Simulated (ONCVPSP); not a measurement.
**Pseudopotential generation for Co (Z = 27): ONCV, Wu-Cohen, scalar-relativistic.**

cobalt (Co), optimised norm-conserving Vanderbilt (ONCV), made with ONCVPSP 4.0.1 (Wu-Cohen, scalar-relativistic). Core [Ne], reference 3s2 3p6 3d7 4s1 4p1. Waves: 3s+4s: rc 1.25 bohr, ncon 4, nbas 7, qcut 8 1/bohr, 3 projectors, debl 2.5 Ha; 3p+4p: rc 1.15 bohr, ncon 4, nbas 9, qcut 15.1 1/bohr, 3 projectors, debl 2.3 Ha; 3d: rc 0.90 bohr, ncon 4, nbas 9, qcut 17.3 1/bohr, 3 projectors, debl 0.8 Ha. Local part: polynomial inside 0.70 bohr (lpopt 3, dvloc0 -1 Ha). Core correction: Teter function, fcfact 3.5, rcfact 1.1.

(1) Estimate the cutoffs (Ha) at which the residual kinetic energy of the hardest occupied pseudo-wave falls to 1 and 0.1 mHa per electron.

(2) What does a ghost test show?

(3) Which valence shell sets the plane-wave cutoff?

(4) Tests: 3s2 3p6 3d7 4s2 4p0; 3s2 3p6 3d7 4s1 4p0; 3s2 3p6 3d7 4s0 4p0; 3s2 3p5 3d7 4s2 4p0. Which has the largest error in its energy relative to the reference configuration, and how large is it?

Results:

(1) 112 Ha and 127 Ha.

(2) No bound ghost flagged; GHOST(+) flags only above 600 eV.

(3) 3d: 112 Ha for 1 mHa per electron, against 37 Ha for 3p.

(4) 3s2 3p5 3d7 4s2 4p0, with +2.9 meV (all-electron minus pseudo) on +69.03 eV.

Run time: the ONCVPSP run behind this took 9.6 s of wall time on one thread (processor not recorded).
